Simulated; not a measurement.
Reactions of C₃H₁₀InN (`CC[N](C)[InH2]`).

Program: an electronic-structure code. Geometries: PBE0-D4/def2-TZVP. ΔE: electronic, gas phase. CBS: MP2 limit from def2 TZ/QZ plus the TZ coupled-cluster correction, frozen cores. This one scheme is used for every species, atoms too. For atomizations the MP2-based limit and the directly extrapolated one differ by several kJ/mol either way, and by 10 to 25 for some Ge, Se and Sn compounds, so smaller differences from it don't rank the levels. Functionals use def2-TZVPP. B3LYP here is the variant with VWN-RPA as its local correlation; programs differ in this. Open shells (•) are unrestricted, without spin–orbit coupling. Spin–orbit coupling would lower the free atoms: a little for C; strongly for In. def2 core potentials past Kr. For Ge, In outer-core shells are correlated without core-valence functions, so the limit isn't a true one: a few kJ/mol of doubt a bond, and 10 to 20 or more in all where bonds break to atoms. Scalar relativity is left out up to krypton. One conformer a species, not always the lowest.

| reaction | CCSD(T)/CBS(def2) (kJ/mol) |
| --- | --- |
| `CC[N](C)[InH2]` + `[OH][Al]([F])[F]` → `CC[O][Al]([F])[F]` + `C[NH][InH2]` | ? |
| `CC[N](C)[InH2]` → `[CH3]`• + `[CH2][N](C)[InH2]`• | 331 |
| `CC[N](C)[InH2]` → 3 C• + 10 H• + In• + N• | 5170 |
| `CC[N](C)[InH2]` + H₂ → `C[N](C)[InH2]` + CH₄ | -60 |
| `CC[N](C)[InH2]` + `OB(O)S` → `CCSB(O)O` + `C[NH][InH2]` | -18 |
| `CC[N](C)[InH2]` + `C[S][AlH][OH]` → `C[S][AlH][O][InH2]` + `CCNC` | -32 |
| `CC[N](C)[InH2]` + `NC[SiH2]O` → `CO[SiH2]CN` + `C[N](C)[InH2]` | ? |
| `CC[N](C)[InH2]` + `C[NH][GeH3]` → `C[N]([GeH3])[InH2]` + `CCNC` | ? |
| `CC[N](C)[InH2]` + `C=N` → `C=[N][InH2]` + `CCNC` | 31 |
| `CC[N](C)[InH2]` + `N=C=O` → `O=C=[N][InH2]` + `CCNC` | -57 |

Q: Fill in the missing values. (An estimate is asked.)

A: the program gave: `CC[N](C)[InH2]` + `[OH][Al]([F])[F]` → `CC[O][Al]([F])[F]` + `C[NH][InH2]`: +32.6 kJ/mol; `CC[N](C)[InH2]` + `NC[SiH2]O` → `CO[SiH2]CN` + `C[N](C)[InH2]`: +67.7 kJ/mol; `CC[N](C)[InH2]` + `C[NH][GeH3]` → `C[N]([GeH3])[InH2]` + `CCNC`: -12.6 kJ/mol.

Largest T1 diagnostic: 0.018, for `[CH2][N](C)[InH2]`•.

Wall-clock times of runs on species here (2 to 15 atoms): PBE0-D4/def2-TZVPP single point (22 runs), 0.05 to 7.5 s each on 2 to 8 threads, plus one NVIDIA H100 GPU for 2 of the runs; PBE0-D4/def2-TZVP vibrational analysis (19 runs), 0.15 s to 3.1 min each on 2 to 8 threads, plus one NVIDIA H100 GPU for one of the runs. They ran on various AMD EPYC, Arm Neoverse and Intel Xeon processors (where recorded). Some hosts and some GPUs were shared, so the times are rough. The program was a development build.
